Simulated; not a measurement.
A nucleus of charge 90.4 with 90 electrons, 90 electrons, occupied as [Rn] 6d2 7s2.

Method: scalar-relativistic Kohn-Sham, r2SCAN, spin-polarised, spherical densities, finite nucleus; open shells are filled with parallel spins first (spin-orbit coupling, left out, can overturn this in heavy ions); meta-GGA in the generalised Kohn-Sham scheme; Fermi nuclear charge, rms radius 5.7848 fm; computed with a radial shooting solver on a logarithmic mesh with Libxc functionals.

Energy parts (hartree):
| part | energy |
|---|---|
| total | -26737.5245 |
| kinetic | 31186.8367 |
| electron-nucleus | -67426.5916 |
| Hartree | 9959.4051 |
| exchange-correlation | -457.1747 |

Orbitals (lengths in bohr, moments of r in powers of bohr; r(max) is where P^2 peaks):
\begin{tabular}{lrrrr}
orbital & occ. & eigenvalue (hartree) & r(max) & <r^2> \\ \hline
1s down & 1 & -4087.506 & 0.008386 & 0.0002752 \\
1s up & 1 & -4087.505 & 0.008386 & 0.0002752 \\
2s up & 1 & -760.7512 & 0.04961 & 0.004119 \\
2s down & 1 & -760.7493 & 0.04961 & 0.004119 \\
2p up & 3 & -636.0654 & 0.04219 & 0.003650 \\
2p down & 3 & -636.0639 & 0.04219 & 0.003650 \\
3s up & 1 & -191.6653 & 0.1402 & 0.02635 \\
3s down & 1 & -191.6650 & 0.1402 & 0.02635 \\
3p up & 3 & -156.7595 & 0.1425 & 0.02808 \\
3p down & 3 & -156.7591 & 0.1425 & 0.02808 \\
3d up & 5 & -125.4933 & 0.1166 & 0.02339 \\
3d down & 5 & -125.4921 & 0.1166 & 0.02339 \\
4s up & 1 & -48.80475 & 0.3128 & 0.1223 \\
4s down & 1 & -48.80364 & 0.3128 & 0.1223 \\
4p up & 3 & -37.34973 & 0.3332 & 0.1420 \\
4p down & 3 & -37.34887 & 0.3332 & 0.1420 \\
4d up & 5 & -25.45129 & 0.3367 & 0.1557 \\
4d down & 5 & -25.45011 & 0.3367 & 0.1557 \\
4f up & 7 & -12.75923 & 0.2947 & 0.1582 \\
4f down & 7 & -12.75779 & 0.2947 & 0.1581 \\
5s up & 1 & -10.97790 & 0.6553 & 0.5358 \\
5s down & 1 & -10.97290 & 0.6553 & 0.5360 \\
5p up & 3 & -7.47948 & 0.7263 & 0.6781 \\
5p down & 3 & -7.47503 & 0.7263 & 0.6787 \\
5d up & 5 & -3.67090 & 0.8244 & 0.9546 \\
5d down & 5 & -3.66756 & 0.8246 & 0.9547 \\
6s up & 1 & -1.90908 & 1.401 & 2.600 \\
6s down & 1 & -1.89817 & 1.397 & 2.553 \\
6p up & 3 & -1.04773 & 1.658 & 3.871 \\
6p down & 3 & -1.01478 & 1.644 & 3.758 \\
7s up & 1 & -0.26634 & 3.355 & 15.80 \\
6d up & 2 & -0.23725 & 2.327 & 9.509 \\
7s down & 1 & -0.23320 & 3.512 & 17.96 \\
6d down & 0 & -0.18377 & 2.304 & 10.47 \\
\end{tabular}

The highest occupied level is 7s down at -6.346 eV. The density falls to 0.001 e/bohr^3 at r = 5.29 bohr.

Run time: the calculation behind this took 0.31 s (wall time) on one thread (processor not recorded).
